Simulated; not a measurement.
Results of a calculation; reference values are marked as such.
All-electron atom: Cs III in [Kr] 4d10 5s1 5p5 5d1 (not the ground configuration). Code: a radial shooting solver on a logarithmic mesh with Libxc functionals. Model: scalar-relativistic Kohn-Sham, XLYP, spin-unpolarised, spherical densities, finite nucleus; Fermi nuclear charge, rms radius 4.8041 fm.

Local quantities along the radius. ELF = 1/(1 + alpha^2) is the electron localisation function; alpha = (tau - tau_W)/tau_unif compares the Pauli kinetic energy density with that of the uniform gas. tau is taken from the large components.

```
   r/bohr * ELF (the largest magnitude, 0.999, reaches the edge; | marks zero)
 0.002542 |                                                      *
  0.00296 |                                                      *
 0.003418 |                                                      *
 0.003947 |                                                      *
 0.004595 |                                                      *
 0.005307 |                                                      *
 0.006178 |                                                      *
 0.007135 |                                                      *
  0.00824 |                                                      *
 0.009593 |                                                      *
  0.01108 |                                                     *
  0.01279 |                                                     *
   0.0149 |                                                    *
   0.0172 |                                                  *
  0.01987 |                                               *
  0.02313 |                                        *
  0.02671 |                               *
  0.03085 |                       *
  0.03591 |                 *
  0.04147 |                 *
   0.0479 |                     *
  0.05576 |                             *
  0.06439 |                                    *
  0.07437 |                                        *
  0.08658 |                                        *
  0.09999 |                                    *
   0.1164 |                           *
   0.1344 |                   *
   0.1552 |                 *
   0.1807 |                        *
   0.2087 |                                 *
   0.2411 |                                        *
   0.2806 |                                         *
   0.3241 |                                   *
   0.3743 |                    *
   0.4357 |          *
   0.5032 |               *
   0.5812 |                               *
   0.6766 |                                         *
   0.7814 |                                         *
   0.9024 |                                   *
    1.051 |                      *
    1.213 |             *
    1.401 |             *
    1.631 |                       *
    1.884 |                                 *
    2.193 |                                  *
    2.533 |                           *
    2.925 |               *
    3.405 |     *
    3.933 | *
    4.542 |*
    5.287 *
    6.106 *
    7.052 *
    8.209 *
```

On this mesh the ELF has minima near r = 0.041, 0.16, 0.44, 1.2 bohr, which separate the shells, and maxima near 0.087 (0.74), 0.28 (0.76), 0.78 (0.76), 2.2 (0.64).

Timing: the run behind this took 0.14 s on one thread of Intel Xeon Platinum 8488C. The host was shared with other jobs, which can slow a run.
